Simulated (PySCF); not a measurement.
PySCF input (HF/def2-TZVPD):

```python
from pyscf import gto, scf, dft

mol = gto.M(
    atom='''
    In   -0.00000000   -0.00000000   -0.60420182
    Cl    0.00000000    0.00000000    1.74152289
    ''',
    basis='def2-tzvpd',
    ecp='def2-tzvp',
    charge=1,
    spin=1,
    symmetry='C2v',
    verbose=4,
)

mf = scf.UHF(mol).density_fit(auxbasis='def2-universal-jkfit')
mf.conv_tol = 1e-9
mf.max_cycle = 100
mf.max_memory = 1500
mf.kernel()
if not mf.converged:
    mf = mf.newton()
    mf.kernel(mf.make_rdm1())
mf.analyze()
```

End of the output:

```
Extra cycle  E= -648.50150169048  delta_E= -2.03e-11  |g|= 2.26e-06  |ddm|= 7.45e-06
converged SCF energy = -648.50150169048  <S^2> = 0.78151231  2S+1 = 2.0312679
**** SCF Summaries ****
Total Energy =                        -648.501501690480495
Nuclear Repulsion Energy =              80.536417377996585
One-electron Energy =                -1121.630614828159878
Two-electron Energy =                  392.592695759682726
Two-electron Coulomb Energy =          435.832161313490133
DFT Exchange-Correlation Energy =      -43.239465553807406
HOMO-LUMO gap [eV] =                     9.269005245816267
Wave-function symmetry = A1
alpha occupancy for each irrep:     A1   A2   B1   B2
                                    10    1    4    4
beta  occupancy for each irrep:     A1   A2   B1   B2
                                     9    1    4    4
**** MO energy ****
alpha MO #1 (A1 #1), energy= -105.041755399231 occ= 1
alpha MO #2 (A1 #2), energy= -10.7675659432914 occ= 1
alpha MO #3 (A1 #3), energy= -8.24203683184086 occ= 1
alpha MO #4 (B1 #1), energy= -8.2314375199274 occ= 1
alpha MO #5 (B2 #1), energy= -8.23143751992742 occ= 1
alpha MO #6 (A1 #4), energy= -5.68438632305299 occ= 1
alpha MO #7 (B1 #2), energy= -3.93902062611456 occ= 1
alpha MO #8 (B2 #2), energy= -3.93902062611456 occ= 1
alpha MO #9 (A1 #5), energy= -3.93402899116921 occ= 1
alpha MO #10 (A1 #6), energy= -1.34637792944968 occ= 1
alpha MO #11 (A1 #7), energy= -1.32522212845311 occ= 1
alpha MO #12 (A2 #1), energy= -1.32522212845332 occ= 1
alpha MO #13 (B1 #3), energy= -1.3201932812535 occ= 1
alpha MO #14 (B2 #3), energy= -1.32019328125351 occ= 1
alpha MO #15 (A1 #8), energy= -1.2647026875916 occ= 1
alpha MO #16 (A1 #9), energy= -0.773212698610465 occ= 1
alpha MO #17 (B1 #4), energy= -0.665122611189972 occ= 1
alpha MO #18 (B2 #4), energy= -0.665122611189974 occ= 1
alpha MO #19 (A1 #10), energy= -0.626933613612181 occ= 1
alpha MO #20 (B1 #5), energy= -0.197240682511701 occ= 0
alpha MO #21 (B2 #5), energy= -0.197240682511701 occ= 0
alpha MO #22 (A1 #11), energy= -0.117005269763763 occ= 0
alpha MO #23 (A1 #12), energy= -0.0916164018178877 occ= 0
alpha MO #24 (A1 #13), energy= -0.0484159516331504 occ= 0
alpha MO #25 (A2 #2), energy= -0.048415951633094 occ= 0
alpha MO #26 (B1 #6), energy= -0.034052213944916 occ= 0
alpha MO #27 (B2 #6), energy= -0.0340522139449195 occ= 0
alpha MO #28 (A1 #14), energy= -0.0312835551766669 occ= 0
alpha MO #29 (B1 #7), energy= -0.0244372547847966 occ= 0
alpha MO #30 (B2 #7), energy= -0.0244372547847949 occ= 0
alpha MO #31 (A1 #15), energy= -0.00252844186704437 occ= 0
alpha MO #32 (A1 #16), energy= 0.0174438761481294 occ= 0
alpha MO #33 (B1 #8), energy= 0.0252026957690532 occ= 0
alpha MO #34 (B2 #8), energy= 0.0252026957690408 occ= 0
alpha MO #35 (A1 #17), energy= 0.115194261210617 occ= 0
alpha MO #36 (A2 #3), energy= 0.115194261210574 occ= 0
alpha MO #37 (A1 #18), energy= 0.117951908890617 occ= 0
alpha MO #38 (B1 #9), energy= 0.133733741865694 occ= 0
alpha MO #39 (B2 #9), energy= 0.133733741865692 occ= 0
alpha MO #40 (A1 #19), energy= 0.15637530068928 occ= 0
alpha MO #41 (A2 #4), energy= 0.156375300689243 occ= 0
alpha MO #42 (A1 #20), energy= 0.163701321478972 occ= 0
alpha MO #43 (A1 #21), energy= 0.223661245475318 occ= 0
alpha MO #44 (B1 #10), energy= 0.240253526404013 occ= 0
alpha MO #45 (B2 #10), energy= 0.240253526403988 occ= 0
alpha MO #46 (A1 #22), energy= 0.245111935388033 occ= 0
alpha MO #47 (B1 #11), energy= 0.444372402485811 occ= 0
alpha MO #48 (B2 #11), energy= 0.444372402485813 occ= 0
alpha MO #49 (A1 #23), energy= 0.451975434347418 occ= 0
alpha MO #50 (B1 #12), energy= 0.499174511848192 occ= 0
alpha MO #51 (B2 #12), energy= 0.499174511848151 occ= 0
alpha MO #52 (B1 #13), energy= 0.579690289051989 occ= 0
alpha MO #53 (B2 #13), energy= 0.579690289051976 occ= 0
alpha MO #54 (B1 #14), energy= 0.605603664076634 occ= 0
alpha MO #55 (B2 #14), energy= 0.60560366407663 occ= 0
alpha MO #56 (A1 #24), energy= 0.61611394611494 occ= 0
alpha MO #57 (A2 #5), energy= 0.616113946114914 occ= 0
alpha MO #58 (A1 #25), energy= 0.634912493395186 occ= 0
alpha MO #59 (A1 #26), energy= 0.65394293704781 occ= 0
alpha MO #60 (A2 #6), energy= 0.653942937047761 occ= 0
alpha MO #61 (A1 #27), energy= 0.750712759451176 occ= 0
alpha MO #62 (B1 #15), energy= 0.858546196506774 occ= 0
alpha MO #63 (B2 #15), energy= 0.858546196506758 occ= 0
alpha MO #64 (A1 #28), energy= 0.866213610540094 occ= 0
alpha MO #65 (A1 #29), energy= 0.978128211962337 occ= 0
alpha MO #66 (A2 #7), energy= 0.978128211962374 occ= 0
alpha MO #67 (B1 #16), energy= 1.00437492080544 occ= 0
alpha MO #68 (B2 #16), energy= 1.00437492080544 occ= 0
alpha MO #69 (A1 #30), energy= 1.02485626371578 occ= 0
alpha MO #70 (A1 #31), energy= 1.33781973068416 occ= 0
alpha MO #71 (A1 #32), energy= 2.07118173117359 occ= 0
alpha MO #72 (A2 #8), energy= 2.07118173117348 occ= 0
alpha MO #73 (B1 #17), energy= 2.11475571068491 occ= 0
alpha MO #74 (B2 #17), energy= 2.11475571068492 occ= 0
alpha MO #75 (A1 #33), energy= 2.1250581664837 occ= 0
alpha MO #76 (A1 #34), energy= 2.13177454512277 occ= 0
alpha MO #77 (A2 #9), energy= 2.13177454512279 occ= 0
alpha MO #78 (B1 #18), energy= 2.16421761048823 occ= 0
alpha MO #79 (B2 #18), energy= 2.1642176104882 occ= 0
alpha MO #80 (B1 #19), energy= 2.2262378721071 occ= 0
alpha MO #81 (B2 #19), energy= 2.2262378721071 occ= 0
alpha MO #82 (B1 #20), energy= 2.22698153347795 occ= 0
alpha MO #83 (B2 #20), energy= 2.22698153347797 occ= 0
alpha MO #84 (A1 #35), energy= 2.26239422616044 occ= 0
alpha MO #85 (A1 #36), energy= 2.29170692217776 occ= 0
alpha MO #86 (A2 #10), energy= 2.29170692217792 occ= 0
alpha MO #87 (B1 #21), energy= 2.43856365921754 occ= 0
alpha MO #88 (B2 #21), energy= 2.43856365921754 occ= 0
alpha MO #89 (B1 #22), energy= 2.46331497333789 occ= 0
alpha MO #90 (B2 #22), energy= 2.46331497333786 occ= 0
alpha MO #91 (A1 #37), energy= 2.5541701559503 occ= 0
alpha MO #92 (A1 #38), energy= 2.71964118972338 occ= 0
alpha MO #93 (A1 #39), energy= 3.16861050841804 occ= 0
alpha MO #94 (B1 #23), energy= 11.3411291746937 occ= 0
alpha MO #95 (B2 #23), energy= 11.3411291746937 occ= 0
alpha MO #96 (A1 #40), energy= 11.5775099316 occ= 0
alpha MO #97 (A1 #41), energy= 25.7048942047838 occ= 0
alpha MO #98 (A1 #42), energy= 38.0406283728564 occ= 0
alpha MO #99 (B1 #24), energy= 39.0663330505372 occ= 0
alpha MO #100 (B2 #24), energy= 39.0663330505371 occ= 0
alpha MO #101 (A1 #43), energy= 39.2985013873074 occ= 0
alpha MO #102 (A1 #44), energy= 125.333665523583 occ= 0
[...]
```
